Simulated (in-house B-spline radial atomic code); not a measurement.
The outermost shell (largest non-relativistic mean radius) with and without relativity; Dirac values are averaged over j. Computed with an all-electron radial atomic-structure program (B-spline basis): non-relativistic Hartree-Fock and Dirac-Hartree-Fock, averages of the configuration (point nuclei without relativity, finite nuclei with it).

For ions that NIST doesn't list, the configuration is carried over from the isoelectronic series.

```csv
ion,configuration,outermost shell,radius non-relativistic (bohr),radius Dirac (bohr),radius change (%),level non-relativistic (eV),level Dirac (eV),spin-orbit splitting (eV)
Be+,[He] 2s1,2s,2.28,2.2796,-0.019481,-18.127,-18.13,-
S+,[Ne] 3s2 3p3,3p,1.9033,1.9028,-0.029851,-21.984,-21.971,0.10086
Ar+,[Ne] 3s2 3p5,?,?,?,?,?,?,?
Sc+,[Ar] 3d1 4s1,4s,3.5149,3.4967,-0.51693,-12.065,-12.13,-
Co+,[Ar] 3d8,?,?,?,?,?,?,?
La+,[Xe] 5d2,5d,2.8319,2.9205,3.129,-10.618,-10.194,0.12701
Hf+,[Xe] 4f14 5d1 6s2,?,?,?,?,?,?,?
W+,[Xe] 4f14 5d4 6s1,6s,3.434,3.1101,-9.4314,-12.678,-14.31,-
Fl+,[Rn] 5f14 6d10 7s2 7p1,7p,3.4295,3.1717,-7.5182,-12.317,-13.181,5.2775
Lv+,[Rn] 5f14 6d10 7s2 7p3,7p,2.9952,2.7876,-6.9289,-15.263,-16.56,8.4458
```

Task: Fill in the row of Ar+.

Result: outermost shell: 3p; radius non-relativistic (bohr): 1.5585; radius Dirac (bohr): 1.5574; radius change (%): -0.064762; level non-relativistic (eV): -28.445; level Dirac (eV): -28.432; spin-orbit splitting (eV): 0.21573.

Task: Fill in the row of Co+.

Result: outermost shell: 3d; radius non-relativistic (bohr): 1.096; radius Dirac (bohr): 1.1019; radius change (%): 0.53996; level non-relativistic (eV): -19.794; level Dirac (eV): -19.63; spin-orbit splitting (eV): 0.21495.

Task: Fill in the row of Hf+.

Result: outermost shell: 6s; radius non-relativistic (bohr): 3.5096; radius Dirac (bohr): 3.263; radius change (%): -7.027; level non-relativistic (eV): -12.526; level Dirac (eV): -13.573.

Timing: 20 timed runs behind this needed 0.02 to 3.5 s of wall time each (median 0.3 s), on one thread (processor not recorded).
